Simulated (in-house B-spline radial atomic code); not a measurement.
Bh3+: [Kr] (4d3/2)3 (4d5/2)6 4f14 5s2 5p6 5d10 5f14 6s2 6p6 6d4 7s1 (with a hole in an inner shell)

Level of theory: Dirac-Kohn-Sham LDA VWN5, spherical fractional occupations, Fermi nucleus of rms radius 5.97332 fm; calculated with an all-electron radial atomic-structure program (B-spline basis).

Z_r = [3n² - l(l+1)]/(2<r>); Z_e = n√(-2ε); the last column is Slater's effective charge. Values are occupation-weighted means over j. An effective charge above Z reflects the relativistic contraction of the inner shells.

```
shell  electrons   ε (eV)  <r> (bohr)     Z_r     Z_e  Slater
   1s          2  -169210     0.01071  140.09  111.52  106.70
   2s          2   -33694     0.04397  136.47   99.53  102.85
   2p          6   -27176     0.04289  116.58   89.38  102.85
   3s          2  -8955.3      0.1158  116.63   76.97   95.75
   3p          6  -7169.2      0.1223  102.23   68.86   95.75
   3d         10  -5576.2      0.1145   91.69   60.73   85.85
   4s          2  -2528.3      0.2484   96.63   54.53   79.25
   4p          6  -1936.6      0.2716   84.70   47.72   79.25
   4d          9  -1346.3      0.2845   73.81   39.79   68.20
   4f         14  -853.04      0.2709   66.44   31.67   57.45
   5s          2  -651.79      0.4938   75.94   34.61   50.20
   5p          6  -452.02      0.5591   65.29   28.82   50.20
   5d         10  -247.13      0.6422   53.72   21.31   36.85
   6s          2  -133.41       1.038   52.02   18.79   18.35
   6p          6  -81.708       1.274   41.59   14.70   18.35
   5f         14  -75.377       0.803   39.23   11.77   25.45
   6d          4  -34.373       1.816   28.09    9.54    6.95
   7s          1  -33.357       2.399   30.64   10.96    5.80
```

The least bound orbital is 7s1/2 at -33.36 eV, and it is also the most diffuse (<r> = 2.399 bohr). The part-filled 4d shell lies below the filled 5f shell in orbital energy.

For the 1s electron the small component carries 18.3 % of the norm, the zero-frequency Breit interaction raises the level by 883 eV, self-energy by 672.1 eV, and vacuum polarisation lowers it by 215.6 eV.

Run time: the calculation behind this took 1.7 s on one thread (processor not recorded).
